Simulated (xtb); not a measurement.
xtb input (GFN1-xTB):

```bash
xtb mol.xyz --gfn 1 --opt tight --chrg 0 --uhf 1
```
mol.xyz:
```
3

Hf     0.28608069     0.20739972    -0.15815526
O     -0.86987354     1.27221407    -0.92475992
Cl    -0.80228361    -1.47708780     1.10501517
```

Output:

```
           -------------------------------------------------
          |                Calculation Setup                |
           -------------------------------------------------

           -------------------------------------------------
          |                 G F N 1 - x T B                 |
           -------------------------------------------------

        Reference                      10.1021/acs.jctc.7b00118
      * Hamiltonian:
        H0-scaling (s, p, d)           1.850000    2.250000    2.000000
        zeta-weighting                 0.000000
      * Dispersion:
        s8                             2.400000
        a1                             0.630000
        a2                             5.000000
        s9                             0.000000
      * Repulsion:
        kExp                           1.500000
        rExp                           1.000000
      * Coulomb:
        alpha                          2.000000
        third order                    atomic
        anisotropic                    false
      * Halogen bond correction:
        rad-scale                      1.300000
        damping                        0.440000

          ...................................................
          :                      SETUP                      :
          :.................................................:
          :  # basis functions                  24          :
          :  # atomic orbitals                  22          :
          :  # shells                            8          :
          :  # electrons                        17          :
          :  # halogen bonds                     1          :
          :  max. iterations                   250          :
          :  Hamiltonian                  GFN1-xTB          :
          :  restarted?                      false          :
          :  GBSA solvation                  false          :
          :  PC potential                    false          :
          :  electronic temp.          300.0000000     K    :
          :  accuracy                    1.0000000          :
          :  -> integral cutoff          0.2500000E+02      :
          :  -> integral neglect         0.1000000E-07      :
          :  -> SCF convergence          0.1000000E-05 Eh   :
          :  -> wf. convergence          0.2000000E-04 e    :
          :  Broyden damping             0.4000000          :
          :  net charge                          0          :
          :  unpaired electrons                  1          :
          ...................................................

 iter      E             dE          RMSdq      gap      omega  full diag
   1    -10.0508063 -0.100508E+02  0.838E+00    0.35       0.0  T
   2    -10.0249999  0.258064E-01  0.691E+00    0.41       1.0  T
   3    -10.0793563 -0.543565E-01  0.375E+00    0.37       1.0  T
   4    -10.1042598 -0.249035E-01  0.362E-01    0.40       1.0  T
   5    -10.1047615 -0.501634E-03  0.817E-02    0.39       1.0  T
   6    -10.1047606  0.821523E-06  0.374E-02    0.39       1.5  T
   7    -10.1047677 -0.709350E-05  0.158E-03    0.39      36.5  T
[...]
 iterations                     ...        0 min,  0.000 sec ( 13.953%)
 molecular gradient             ...        0 min,  0.001 sec ( 45.052%)
 printout                       ...        0 min,  0.000 sec (  2.819%)

         :::::::::::::::::::::::::::::::::::::::::::::::::::::
         ::                     SUMMARY                     ::
         :::::::::::::::::::::::::::::::::::::::::::::::::::::
         :: total energy             -10.073048314819 Eh    ::
         :: gradient norm              0.000401055821 Eh/a0 ::
         :: HOMO-LUMO gap              0.482368026095 eV    ::
         ::.................................................::
         :: SCC energy               -10.110013325756 Eh    ::
         :: -> electrostatic           0.150373355094 Eh    ::
         :: repulsion energy           0.037696370041 Eh    ::
         :: dispersion energy         -0.000731359103 Eh    ::
         :: halogen bond corr.         0.000000000000 Eh    ::
         :: add. restraining           0.000000000000 Eh    ::
         :: total charge              -0.000000000003 e     ::
         :::::::::::::::::::::::::::::::::::::::::::::::::::::

           -------------------------------------------------
          |                Property Printout                |
           -------------------------------------------------

    * Orbital Energies and Occupations

         #    Occupation            Energy/Eh            Energy/eV
      -------------------------------------------------------------
         1        2.0000           -0.9360296             -25.4707
         2        2.0000           -0.6925635             -18.8456
         3        2.0000           -0.5183484             -14.1050
         4        2.0000           -0.5037058             -13.7065
         5        2.0000           -0.5017406             -13.6531
         6        2.0000           -0.4525240             -12.3138
         7        2.0000           -0.4520545             -12.3010
         8        2.0000           -0.4477273             -12.1833
         9        0.9999           -0.3289487              -8.9511 (HOMO)
        10        0.0001           -0.3112220              -8.4688 (LUMO)
        11        0.0000           -0.3106672              -8.4537
        12                         -0.2844853              -7.7412
        13                         -0.2688458              -7.3157
        14                         -0.1754276              -4.7736
        15                         -0.1743666              -4.7448
        16                         -0.0576556              -1.5689
        17                         -0.0557154              -1.5161
        18                         -0.0555311              -1.5111
        19                         -0.0441266              -1.2007
        20                         -0.0418161              -1.1379
       ...                                ...                  ...
        22                          0.2919365               7.9440
      -------------------------------------------------------------
                  HL-Gap            0.0177267 Eh            0.4824 eV
             Fermi-level           -0.3543169 Eh           -9.6415 eV

  Mulliken/CM5 charges         n(s)   n(p)   n(d)
     1Hf    1.08577  1.46684   0.819  0.973  1.123
     2O    -0.70680 -0.98647   1.650  5.057  0.000
     3Cl   -0.37897 -0.48037   1.856  5.528 -0.005

Wiberg/Mayer (AO) data.
largest (>0.10) Wiberg bond orders for each atom

 ---------------------------------------------------------------------------
     #   Z sym  total        # sym  WBO       # sym  WBO       # sym  WBO
 ---------------------------------------------------------------------------
     1  72 Hf   3.116 --     2 O    2.083     3 Cl   1.033
     2   8 O    2.147 --     1 Hf   2.083
     3  17 Cl   1.098 --     1 Hf   1.033
 ---------------------------------------------------------------------------

Topologies differ in total number of bonds
Writing topology from bond orders to xtbtopo.mol

 dipole moment from electron density (au)
     X       Y       Z
Note: The following floating-point exceptions are signalling: IEEE_DENORMAL
normal termination of xtb
   1.8201  -0.9748   0.6887  total (Debye):    5.532

           -------------------------------------------------
          |                Geometry Summary                 |
           -------------------------------------------------

      molecular mass/u    :      229.9373212
   center of mass at/Å    :       -0.1704730      -0.0297114       0.0248957
  moments of inertia/u·Å² :        0.1357662E+02   0.2085938E+03   0.2221704E+03
rotational constants/cm⁻¹ :        0.1241666E+01   0.8081559E-01   0.7587703E-01

 * 2 selected distances

     #   Z          #   Z                                           value/Å
     1  72 Hf       2   8 O                                       1.7753356 (min)
     1  72 Hf       3  17 Cl                                      2.3055871 (max)

 * 2 distinct bonds (by element types)

   Z      Z             #   av. dist./Å        max./Å        min./Å
   8 O   72 Hf          1     1.7753356     1.7753356     1.7753356
  17 Cl  72 Hf          1     2.3055871     2.3055871     2.3055871

optimized geometry written to: xtbopt.xyz

           -------------------------------------------------
          | TOTAL ENERGY              -10.073048314819 Eh   |
          | GRADIENT NORM               0.000401055821 Eh/α |
          | HOMO-LUMO GAP               0.482368026095 eV   |
           -------------------------------------------------

------------------------------------------------------------------------
------------------------------------------------------------------------
 total:
 SCF:
 ANC optimizer:
```
